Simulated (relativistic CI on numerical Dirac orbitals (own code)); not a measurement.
## Bk LXXX: computed level list

These numbers are calculated, not measured: Dirac-Coulomb-Breit CI, separate exchange-only KLI orbitals for each configuration, model QED (radiative potential, 1s self-energy scaled to tabulated hydrogen-like ionisation energies), unscaled Slater integrals (own radial code, finite nucleus).

Configuration list (outside the closed core [Ne]): 3s²3p⁶, 3s²3p⁵3d, 3s3p⁶3d, 3s²3p⁵4s, 3s²3p⁵4p, 3s²3p⁵4d, 3s²3p⁵4f, 3s3p⁶4s, 3s3p⁶4p, 3p⁶3d4p, 3s3p⁶4d, 3s3p⁶4f, 3s²3p⁵5s, 3s²3p⁵5p, 3s²3p⁵5d, 3s²3p⁵5f, 3s²3p⁵5g, 3s3p⁶5s, 3s²3p⁵6s, 3s3p⁶5p, 3s²3p⁵6p, 3s²3p⁵6d, 3p⁶3d², 3p⁵3d³, 3p⁵3d²4s, 3p⁵3d²4p, 3p⁵3d²4d, 3p⁵3d²4f, 3p⁶3d4s, 3p⁵3d4s², 3p⁵3d4s4p, 3p⁵3d4s4d, 3p⁵3d4s4f. Double excitations out of closed p, d and f shells are left out; levels of such configurations are missing from the list, as are those of other unlisted configurations, and high levels can miss mixing partners. These lack a partner that the ground configuration has and come out too high: 3s²3p⁵5s, 3s²3p⁵5p, 3s²3p⁵5d, 3s²3p⁵5f, 3s²3p⁵5g.

```csv
No.,Configuration,Term,J,E (eV),%,Landé g,jj configuration (%)
1,3s²3p⁶,¹S,0,0.00,100,,closed (100)
2,3s²3p⁵3d,³P°,0,339.44,100,,3p3/2^3 3d3/2 (100)
3,3s²3p⁵3d,³P°,1,357.27,61,1.098,3p3/2^3 3d3/2 (99)
4,3s²3p⁵3d,³F°,3,359.39,54,1.043,3p3/2^3 3d3/2 (100)
5,3s²3p⁵3d,³D°,2,366.24,53,1.046,3p3/2^3 3d3/2 (100)
6,3s²3p⁵3d,³F°,4,623.34,100,1.227,3p3/2^3 3d5/2 (100)
7,3s²3p⁵3d,¹D°,2,632.01,47,1.188,3p3/2^3 3d5/2 (100)
8,3s²3p⁵3d,³D°,3,647.42,71,1.214,3p3/2^3 3d5/2 (100)
9,3s²3p⁵3d,¹P°,1,689.18,59,1.020,3p3/2^3 3d5/2 (99)
10,3s²3p⁵3d,³F°,2,1683.10,74,0.741,3p1/2 3p3/2^4 3d3/2 (100)
11,3s²3p⁵3d,³D°,1,1736.96,47,0.814,3p1/2 3p3/2^4 3d3/2 (100)
12,3s²3p⁵3d,³P°,2,1960.57,47,1.264,3p1/2 3p3/2^4 3d5/2 (100)
13,3s²3p⁵3d,³F°,3,1967.41,44,1.087,3p1/2 3p3/2^4 3d5/2 (100)
14,3s3p⁶3d,³D,1,2027.66,100,0.477,3s 3d3/2 (100)
15,3s3p⁶3d,³D,2,2038.36,65,1.082,3s 3d3/2 (100)
16,3s3p⁶3d,³D,3,2301.45,100,1.309,3s 3d5/2 (100)
17,3s3p⁶3d,¹D,2,2322.25,65,1.037,3s 3d5/2 (100)
18,3p⁶3d²,³F,2,4078.63,70,0.763,3d3/2^2 (100)
19,3p⁶3d²,³P,0,4115.64,64,,3d3/2^2 (100)
20,3p⁶3d²,³F,3,4346.95,100,1.060,3d3/2 3d5/2 (100)
21,3p⁶3d²,³P,2,4362.53,50,1.149,3d3/2 3d5/2 (100)
22,3p⁶3d²,¹G,4,4366.58,76,1.035,3d3/2 3d5/2 (100)
23,3p⁶3d²,³P,1,4371.08,100,1.480,3d3/2 3d5/2 (100)
24,3s²3p⁵4s,³P°,2,4374.50,100,1.478,3p3/2^3 4s (100)
25,3s²3p⁵4s,¹P°,1,4380.37,66,1.141,3p3/2^3 4s (100)
26,3p⁵3d³(2D),³D°,2,4423.97,28,1.058,3p3/2^3 3d3/2^3 (99)
27,3p⁵3d³(2D),³P°,1,4434.43,24,1.024,3p3/2^3 3d3/2^3 (98)
28,3p⁵3d³(2D),³F°,3,4437.88,26,1.041,3p3/2^3 3d3/2^3 (100)
29,3p⁵3d³(2D),³P°,0,4437.97,51,,3p3/2^3 3d3/2^3 (99)
30,3s²3p⁵4p,³P,1,4505.58,50,1.485,3p3/2^3 4p1/2 (100)
```

Energies count from the lowest computed level; ° marks odd parity. Percentages are summed over parent terms; the parents shown are those of the largest component, closed shells are left out there. Filled j subshells are mostly left out of the jj labels.

The mean weight of the leading LS term, summed over parents, in these 30 levels is 66 %, and that of the leading jj configuration (from the same eigenvectors) 100 %, so jj coupling describes them better and the LS labels are nominal.

At this charge energies of transitions that change n are usually good to better than 1 %, and those within a shell (Δn = 0) to a few per cent.

LS names give the leading component of a level, which can be under half, so a name can repeat, a term be missing and a line seem to break the LS rules.

Time and hardware: the run behind this took 6.5 s of wall time on one thread of AMD EPYC 7R43 (Zen 3). The host was shared, so the time is rough.
